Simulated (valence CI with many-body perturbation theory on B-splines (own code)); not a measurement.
# Level structure of Rf⁹⁷⁺

Level of theory: valence CI with perturbative core correlation (CI+MBPT): five valence electrons over a frozen Dirac-Fock core [He], a basis of 9 s, 9 p, 8 d, 6 f, 3 g, 1 h functions for each j, with the one-electron correlation potential Σ1, the two-electron term Σ2, the three-electron term Σ3, Breit, model QED; selected CI, second order for the rest (own B-spline code, finite nucleus).

No measured spectrum was set against this ion. As an estimate, large intervals hold to a few tenths of a per cent, small ones and those within an open d or f shell to about a per cent. Among the levels kept, up to 1500 cm⁻¹ of a level comes from second order outside the variational space, and about a tenth of that is noise between levels of different J, which matters for small intervals.

Levels 46 to 79 of 79, with energies above the lowest level, (2s^2 2p1/2^2 2p3/2) J=3/2. "Leading %" is the weight of the configuration and term that name the level; weights of strongly mixed levels are sums over their largest components and can fall short. In the jj column 3d3/2^4 stands for four electrons in 3d with j = 3/2. Lifetimes count E1, E2, E3, M1 and M2 decay at the calculated energies, and are blank where another channel may lead or the interval is too uncertain; long ones can be off by a factor of two.

| No. | Configuration | Term | J | E (Ry) | Leading % | Second component | Leading jj | Lifetime |
| --- | --- | --- | --- | --- | --- | --- | --- | --- |
| 46 | 2s2 2p2 3p | 2D° | 3/2 | 1959.1 | 52 | 20 % 2s2 2p2 3p 2P° | 2s^2 2p1/2 2p3/2 3p3/2 (100 %) | 12.6 fs |
| 47 | 2s2 2p2 3p | 2F° | 7/2 | 1959.2 | 66 | 34 % 2s2 2p2 3p 4D° | 2s^2 2p1/2 2p3/2 3p3/2 (100 %) | 12.6 fs |
| 48 | 2s2 2p2 3p | 4S° | 3/2 | 1962.3 | 36 | 29 % 2s2 2p2 3p 2D° | 2s^2 2p1/2 2p3/2 3p3/2 (100 %) | 13.7 fs |
| 49 | 2s2 2p2 3p | 2D° | 5/2 | 1962.8 | 68 | 14 % 2s2 2p2 3p 2F° | 2s^2 2p1/2 2p3/2 3p3/2 (100 %) | 12.8 fs |
| 50 | 2s2 2p2 3p | 2P° | 1/2 | 1965.9 | 88 | 8 % 2s2 2p2 3p 4D° | 2s^2 2p1/2 2p3/2 3p3/2 (100 %) | 10.3 fs |
| 51 | 2s2 2p2 3d | 4F | 5/2 | 1970.0 | 48 | 42 % 2s2 2p2 3d 2F | 2s^2 2p1/2 2p3/2 3d3/2 (100 %) | 1.31 fs |
| 52 | 2s2 2p2 3d | 4F | 3/2 | 1970.2 | 43 | 26 % 2s2 2p2 3d 2P | 2s^2 2p1/2 2p3/2 3d3/2 (100 %) | 387 as |
| 53 | 2s2 2p2 3d | 2G | 7/2 | 1971.0 | 58 | 25 % 2s2 2p2 3d 2F | 2s^2 2p1/2 2p3/2 3d3/2 (100 %) | 2.99 fs |
| 54 | 2s2 2p2 3d | 4D | 1/2 | 1971.3 | 75 | 16 % 2s2 2p2 3d 2P | 2s^2 2p1/2 2p3/2 3d3/2 (100 %) | 590 as |
| 55 | 2s2 2p2 3d | 2D | 5/2 | 1972.5 | 39 | 28 % 2s2 2p2 3d 2F | 2s^2 2p1/2 2p3/2 3d3/2 (100 %) | 108 as |
| 56 | 2s2 2p2 3d | 2D | 3/2 | 1972.9 | 48 | 19 % 2s2 2p2 3d 2P | 2s^2 2p1/2 2p3/2 3d3/2 (100 %) | 114 as |
| 57 | 2s2 2p2 3d | 2P | 1/2 | 1974.2 | 40 | 28 % 2s2 2p2 3d 4P | 2s^2 2p1/2 2p3/2 3d3/2 (100 %) | 112 as |
| 58 | 2s 2p3 3p | 4D | 7/2 | 1998.2 | 49 | 22 % 2s 2p3 3p 6P | 2s 2p1/2^2 2p3/2 3p3/2 (96 %) | 14.1 fs |
| 59 | 2s 2p3 3p | 2P | 3/2 | 1999.8 | 33 | 27 % 2s 2p3 3p 4P | 2s 2p1/2^2 2p3/2 3p3/2 (98 %) | 1.10 fs |
| 60 | 2s 2p3 3p | 4P | 5/2 | 2001.8 | 39 | 20 % 2s 2p3 3p 2D | 2s 2p1/2^2 2p3/2 3p3/2 (98 %) | 1.03 fs |
| 61 | 2s 2p3 3p | 2P | 1/2 | 2002.7 | 42 | 21 % 2s 2p3 3p 4P | 2s 2p1/2^2 2p3/2 3p3/2 (100 %) | 688 as |
| 62 | 2s2 2p2 3d | 4D | 7/2 | 2004.1 | 45 | 37 % 2s2 2p2 3d 4F | 2s^2 2p1/2 2p3/2 3d5/2 (96 %) | 9.19 fs |
| 63 | 2s2 2p2 3d | 2G | 9/2 | 2004.8 | 66 | 34 % 2s2 2p2 3d 4F | 2s^2 2p1/2 2p3/2 3d5/2 (100 %) | 364 fs |
| 64 | 2s2 2p2 3d | 2P | 3/2 | 2005.6 | 46 | 22 % 2s2 2p2 3d 4P | 2s^2 2p1/2 2p3/2 3d5/2 (98 %) | 228 as |
| 65 | 2s2 2p2 3d | 2F | 5/2 | 2005.7 | 43 | 20 % 2s2 2p2 3d 2D | 2s^2 2p1/2 2p3/2 3d5/2 (100 %) | 205 as |
| 66 | 2s2 2p2 3d | 2D | 5/2 | 2007.0 | 40 | 36 % 2s2 2p2 3d 4P | 2s^2 2p1/2 2p3/2 3d5/2 (91 %) | 114 as |
| 67 | 2s2 2p2 3d | 2F | 7/2 | 2007.6 | 72 | 14 % 2s2 2p2 3d 4F | 2s^2 2p1/2 2p3/2 3d5/2 (100 %) | 103 as |
| 68 | 2s2 2p2 3d | 2D | 3/2 | 2009.0 | 58 | 24 % 2s2 2p2 3d 2P | 2s^2 2p1/2 2p3/2 3d5/2 (98 %) | 152 as |
| 69 | 2s2 2p2 3d | 2P | 1/2 | 2009.0 | 50 | 36 % 2s2 2p2 3d 2S | 2s^2 2p1/2 2p3/2 3d5/2 (92 %) | 160 as |
| 70 | 2s 2p3 3d | 4D° | 5/2 | 2009.9 | 29 | 15 % 2s 2p3 3d 6D° | 2s 2p1/2^2 2p3/2 3d3/2 (100 %) | 1.28 fs |
| 71 | 2s 2p3 3p | 2D | 5/2 | 2010.4 | 33 | 20 % 2s 2p3 3p 4P | 2s 2p1/2^2 2p3/2 3p3/2 (94 %) | 593 as |
| 72 | 2s 2p3 3d | 2F° | 7/2 | 2010.6 | 29 | 21 % 2s 2p3 3d 4F° | 2s 2p1/2^2 2p3/2 3d3/2 (100 %) | 2.54 fs |
| 73 | 2s 2p3 3d | 4D° | 3/2 | 2010.7 | 30 | 20 % 2s 2p3 3d 6D° | 2s 2p1/2^2 2p3/2 3d3/2 (100 %) | 671 as |
| 74 | 2s 2p3 3d | 4P° | 1/2 | 2011.7 | 46 | 22 % 2s 2p3 3d 6D° | 2s 2p1/2^2 2p3/2 3d3/2 (100 %) | 1.35 fs |
| 75 | 2s 2p3 3p | 2P | 3/2 | 2012.6 | 39 | 22 % 2s 2p3 3p 2D | 2s 2p1/2^2 2p3/2 3p3/2 (97 %) | 833 as |
| 76 | 2s 2p3 3p | 4P | 1/2 | 2013.3 | 31 | 25 % 2s 2p3 3p 2P | 2s 2p1/2^2 2p3/2 3p3/2 (92 %) | 967 as |
| 77 | 2s 2p3 3d | 2D° | 3/2 | 2020.9 | 41 | 21 % 2s 2p3 3d 4F° | 2s 2p1/2^2 2p3/2 3d3/2 (100 %) | 642 as |
| 78 | 2s 2p3 3d | 2F° | 5/2 | 2021.2 | 38 | 20 % 2s 2p3 3d 4G° | 2s 2p1/2^2 2p3/2 3d3/2 (100 %) | 1.01 fs |
| 79 | 2s 2p3 3d | 4D° | 1/2 | 2022.4 | 43 | 32 % 2s 2p3 3d 2P° | 2s 2p1/2^2 2p3/2 3d3/2 (100 %) | 592 as |

Time and hardware: the calculation behind this needed 2.9 min of wall time on one thread of Arm Neoverse V1. The host was shared with other jobs, which can slow a run.
